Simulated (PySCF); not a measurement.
## Bonding in `O=C([SiH2][SiH2]O[SiH3])C(F)(F)F`

Species: C₂H₇F₃O₂Si₃.
SMILES with atom numbers: `[O:1]=[C:2]([SiH2:3][SiH2:4][O:5][SiH3:6])[C:7]([F:8])([F:9])[F:10]` (hydrogens: H11, H12 on Si3; H13, H14 on Si4; H15, H16, H17 on Si6)

Geometry (GFN2-xTB, Å), atoms numbered from 1 in this order:
```xyz
17
C2H7F3O2Si3 angstrom
O     -2.9419   -1.7369    0.3475
C     -2.3886   -0.6903    0.1318
Si    -0.7150   -0.4633   -0.7566
Si     0.9555   -0.7088    0.8350
O      2.3152   -0.2632    0.0839
Si     3.4872    0.5166   -0.7295
C     -2.9898    0.6232    0.6698
F     -4.0131    0.4847    1.5105
F     -2.0307    1.3185    1.3201
F     -3.4003    1.4063   -0.3407
H     -0.8374    0.8436   -1.4169
H     -0.7869   -1.4816   -1.8122
H      0.8133    0.1480    2.0158
H      1.1951   -2.0996    1.2342
H      3.0038    0.6415   -2.1037
H      4.6605   -0.3418   -0.6125
H      3.6660    1.8155   -0.0875
```

Bond orders from the PBE0/pcSseg-1 density (PySCF). Geometry: GFN2-xTB, one conformer, isolated molecule.

(1) How far do the computed orders between heavy atoms stray from the drawn ones?

(2) Give the Mayer order of every bond, beside its length.

Results:

(1) The largest departure is 0.225, at C2–Si3 (drawn single, 0.775). Drawn single, order below 0.88: C2–Si3 (0.775), Si3–Si4 (0.879) and C2–C7 (0.850).

(2) 
```tsv
bond	drawn as	length (Å)	Mayer order
O1–C2	double	1.203	1.992
C2–Si3	single	1.908	0.775
Si3–Si4	single	2.320	0.879
Si4–O5	single	1.616	0.934
O5–Si6	single	1.626	0.911
C2–C7	single	1.541	0.850
C7–F8	single	1.332	1.047
C7–F9	single	1.351	0.956
C7–F10	single	1.343	0.984
Si3–H11	single	1.469	0.931
Si3–H12	single	1.468	0.944
Si4–H13	single	1.466	0.911
Si4–H14	single	1.467	0.911
Si6–H15	single	1.462	0.923
Si6–H16	single	1.459	0.930
Si6–H17	single	1.460	0.926
```

By pair of heavy elements: O–Si: lowest O5–Si6 (0.911, 1.626 Å), highest Si4–O5 (0.934, 1.616 Å). C–F: lowest C7–F9 (0.956, 1.351 Å), highest C7–F8 (1.047, 1.332 Å).

**Question.** Sum the orders of all bonds at each heavy atom with more than one neighbour and set the sums beside the valence in the SMILES.

**Answer.** C2 3.617 (drawn 4), Si3 3.529 (drawn 4), Si4 3.635 (drawn 4), O5 1.845 (drawn 2), Si6 3.690 (drawn 4), C7 3.837 (drawn 4). Orders between atoms that aren't bonded are not in these sums.

Mayer orders depend on the basis set.

These values come from a run that also computed NMR shieldings. Hardware: one thread of an Arm Neoverse N1, on a shared host. Cost: 89 s of wall time, 1.0 GiB resident at most.
